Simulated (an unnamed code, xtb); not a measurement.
One start, two levels: HfBr4 (intended: SMILES [Br][Hf]([Br])([Br])[Br]), positions of Hf1 and Br5 exchanged.

```xyz
5

Hf     1.7965    -1.6297     0.5763
Br     0.0079     0.4088    -2.4594
Br     0.4066     2.1450     1.2057
Br    -2.2125    -0.9245     0.6768
Br     0.0015     0.0004     0.0005
```
Charge 0, spin multiplicity 1.

With GFN2-xTB (xtb) the first stationary point (minimum) lies 289.4 kcal/mol below the start; the intended bonds are there; point group Td.

What does PBE0/def2-TZVP with def2 ECPs, restricted in the unnamed code give from the same start?

The same connectivity: the first stationary point (minimum) lies 340.7 kcal/mol below the start; the intended bonds are there; point group Td.
Bond lengths (Å): Hf1–Br2 2.471, Hf1–Br3 2.471, Hf1–Br4 2.471, Hf1–Br5 2.470; angles (°): Br2–Hf1–Br3 109.5, Br2–Hf1–Br4 109.5, Br2–Hf1–Br5 109.4, Br3–Hf1–Br4 109.5, Br3–Hf1–Br5 109.4, Br4–Hf1–Br5 109.4. Hf moves back to the centre and Br5 moves out to a corner of the tetrahedron. Spin–orbit coupling is left out, which matters for heavy atoms. Bonds are judged by distance (1.2 times the sum of covalent radii, 1.32 for bridging hydrogen, 1.5 where pieces are held stiffly; atoms across a flat four-ring of two O, N, S or halogen bridges, and doubly bridged s-block atoms, are not joined).
